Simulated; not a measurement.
A set of 12 reactions (silylene extrusion), with CCSD(T)/CBS values in kJ/mol:

```
                                           reaction     ΔE
     `N[SiH2]C(F)[SiH3]` → `NC(F)[SiH3]` + `[SiH2]`  309.3
                      `N[SiH](O)F` → `N[Si]F` + H₂O  252.8
`N[Si@H](F)C[Si@@H](N)F` → `NC[SiH](N)F` + `F[SiH]`  391.9
               `O[Si](O)(Cl)Cl` → `Cl[Si]Cl` + `OO`  710.7
           `C[SiH2][Se]C#N` → `C[Se]C#N` + `[SiH2]`  345.8
                     `F[SiH](S)I` → `FI` + `[SiH]S`  546.0
                   `C[Si](C)(F)I` → `CI` + `C[Si]F`  347.9
                `O[SiH2]C(F)Br` → `FCBr` + `O[SiH]`  172.5
          `N[SiH](O)[SiH2]F` → `N[Si]O` + `F[SiH3]`  113.7
       `N[SiH2][S][AlH2]` → `[AlH2][SH]` + `N[SiH]`  230.3
         `N[SiH2][SiH](O)S` → `O[SiH2]S` + `N[SiH]`  145.3
          `CS[SiH2][SiH2]N` → `CS[SiH3]` + `N[SiH]`  155.2
```

Computed with an electronic-structure code on PBE0-D4/def2-TZVP structures; ΔE is electronic, products minus reactants. CBS: MP2 limit from def2 TZ/QZ plus the TZ coupled-cluster correction, frozen cores. Small cases extrapolate CCSD(T) itself. Functionals use def2-TZVPP. B3LYP here is the variant with VWN-RPA as its local correlation; programs differ in this. def2 core potentials past Kr. For Br, I, Se outer-core shells are correlated without core-valence functions, which leaves a few kJ/mol of doubt a bond. Scalar relativity is left out up to krypton. One conformer a species, not always the lowest.

Problem. Give the mean, mean absolute and largest difference (level minus CCSD(T)/CBS, kJ/mol) for: r2SCAN-D4, PBE0-D4, B3LYP-D4, ωB97M-V, B2PLYP, PBE, r2SCAN, PBE0, HF/def2-TZVPP, SCS-MP2/def2-TZVPP, HF/def2-QZVPP, HF/CBS(def2), MP2/CBS(def2), CCSD/CBS(def2). (An estimate is asked.)

Solution. Computed: 
```
             level   mean  mean absolute  largest
         r2SCAN-D4   14.2           14.2     21.2
           PBE0-D4    6.5           10.0    -17.8
          B3LYP-D4  -11.6           11.6    -31.4
           ωB97M-V   -9.3            9.3    -18.6
            B2PLYP  -12.2           12.2    -16.8
               PBE  -21.4           21.4    -69.3
            r2SCAN   11.4           11.7     18.6
              PBE0   -2.9            6.8    -26.4
     HF/def2-TZVPP  -11.6           18.0    -26.0
SCS-MP2/def2-TZVPP   -1.2            4.6     10.6
     HF/def2-QZVPP  -11.7           17.9    -25.9
      HF/CBS(def2)  -11.8           17.9     26.3
     MP2/CBS(def2)   21.3           21.3     40.7
    CCSD/CBS(def2)   -1.3            3.2      6.9
```

The largest T1 diagnostic in the set is 0.016, for `[SiH]S` (customary mark 0.02).

CCSD(T)/CBS is a level of theory with its own doubt, and the functionals carry their triple-zeta basis error, so these figures describe this set and don't rank the functionals.

Wall times of runs on species here (2 to 15 atoms): PBE0-D4/def2-TZVPP single point (33 runs), 0.2 to 37 s each on 2 to 4 threads, plus one NVIDIA H100 GPU for 2 of the runs; B97M-V/def2-TZVPP single point (25 runs), 0.55 to 15 s each on 2 to 4 threads; CCSD(T)/def2-QZVPP single point (16 runs), 1.4 s to 3.8 min each on 2 to 4 threads, plus one NVIDIA H100 GPU for 2 of the runs; PBE0-D4/def2-TZVP vibrational analysis (25 runs), 0.8 s to 3.6 min each on 2 to 4 threads. They ran on various AMD EPYC, Arm Neoverse and Intel Xeon processors (where recorded). Some hosts and some GPUs were shared, so the times are rough. The program was a development build.
